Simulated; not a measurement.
Gas-phase electronic energies from the program, PBE0-D4/def2-TZVP geometries. CBS: MP2 limit from def2 TZ/QZ plus the TZ coupled-cluster correction, frozen cores. DFT in def2-TZVPP. B3LYP here is the variant with VWN-RPA as its local correlation; programs differ in this. For Br outer-core shells are correlated without core-valence functions, which leaves a few kJ/mol of doubt a bond. Scalar relativity is left out up to krypton.

Consider the isomerisation: `C=C1[SiH2]C1Br` → `[SiH3]C#CCBr`.

`C=C1[SiH2]C1Br`:

Cartesian coordinates in Å:
```
C -0.764 1.588 0.152
C -0.049 0.494 -0.039
Si 1.318 -0.654 0.330
C -0.301 -0.875 -0.578
Br -1.825 -1.870 0.063
H -0.345 2.461 0.640
H -1.804 1.645 -0.162
H 2.573 -0.660 -0.454
H 1.447 -1.160 1.711
H -0.251 -0.970 -1.661
```

`[SiH3]C#CCBr`:

Cartesian coordinates in Å:
```
Si 2.171 0.155 0.677
C 0.457 0.002 0.081
C -0.682 -0.098 -0.310
C -2.030 -0.223 -0.787
Br -3.323 0.528 0.476
H 2.500 1.588 0.874
H 2.313 -0.571 1.962
H 3.090 -0.432 -0.330
H -2.180 0.318 -1.721
H -2.316 -1.265 -0.920
```

```csv
level,ΔE (kcal/mol),difference from CCSD(T)/CBS
PBE-D4,-7.1,6.2
r2SCAN-D4,-9.6,3.7
PBE0-D4,-7.8,5.5
B3LYP-D4,-12.8,0.5
ωB97X-V,-10.9,2.4
ωB97M-V,-11.4,1.9
B2PLYP,-15.4,-2.1
PBE,-8.2,5.1
r2SCAN,-9.8,3.5
PBE0,-8.8,4.5
B3LYP,-14.7,-1.4
HF/def2-TZVPP,-22.1,-8.8
MP2/def2-TZVPP,-14.8,-1.5
SCS-MP2/def2-TZVPP,-17.0,-3.7
CCSD/def2-TZVPP,-15.1,-1.8
CCSD(T)/def2-TZVPP,-14.0,-0.7
HF/def2-QZVPP,-22.1,-8.8
MP2/def2-QZVPP,-14.4,-1.1
SCS-MP2/def2-QZVPP,-16.6,-3.3
HF/CBS(def2),-22.0,-8.7
MP2/CBS(def2),-14.1,-0.8
CCSD/CBS(def2),-14.4,-1.1
CCSD(T)/CBS,-13.3,0
```

Largest T1 diagnostic among the species: 0.011.

The D4 term adds +1.9 kcal/mol with B3LYP and +0.9 kcal/mol with PBE0; it sums over pairs of atoms, weighted by their polarisabilities, and B3LYP, whose exchange is more repulsive, gets the larger term. In def2-TZVPP, CCSD(T) changes the Hartree–Fock value by +8.2 kcal/mol (the triples alone add +1.1 kcal/mol) and MP2 changes it by +7.3 kcal/mol.

CCSD(T)/CBS has its own doubt, a few kJ/mol and more with outer-core shells, so smaller differences from it don't rank the levels.

Wall times of runs on species here (10 atoms): PBE-D4/def2-TZVPP single point (2 runs), 2.8 to 3.1 s each; r2SCAN-D4/def2-TZVPP single point (2 runs), 6 to 6.5 s each; wB97X-V/def2-TZVPP single point (2 runs), 10 to 11 s each; wB97M-V/def2-TZVPP single point (2 runs), 15 to 16 s each; PBE0-D4/def2-TZVP relaxation (2 runs), 34 to 54 s each; CCSD(T)/def2-TZVPP single point (2 runs), 4.1 to 4.2 min each. They ran on 4 threads of Arm Neoverse V1 or Arm Neoverse V2. The hosts were shared, and the program was a development build.
